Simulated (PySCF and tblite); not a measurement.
Results of a calculation; reference values are marked as such.
System: C5H13NSi, numbered as in [CH3:1][N:2]1[CH2:3][CH2:4][SiH2:5][CH2:6][CH2:7]1.

Level: CAM-B3LYP/pcSseg-1 + D3(BJ) on GFN2-xTB stationary points, with GFN2-xTB thermal terms. Rate constants are transition-state-theory values, counting equivalent paths, without tunnelling. Programs: tblite and PySCF.

Question: How high is the barrier to the pyramidal inversion at N2, through which structure does it pass, and what rate follows at 298 K?

Answer: The electronic barrier is 4.5 kcal/mol and ΔG‡(298 K) 3.2 kcal/mol, over a C1 saddle with an imaginary mode of 225i cm⁻¹ (GFN2-xTB). With 2 equivalent paths, k is 6×10¹⁰ s⁻¹, a mean lifetime of the start of 17 ps against this motion. The end lies 1.6 kcal/mol below the start in free energy.

The calculation behind this (20 atoms in its input) took 2.2 min of wall time on one thread of Arm Neoverse V1, with a peak memory of 1 GiB. The host was shared, so the time is rough.
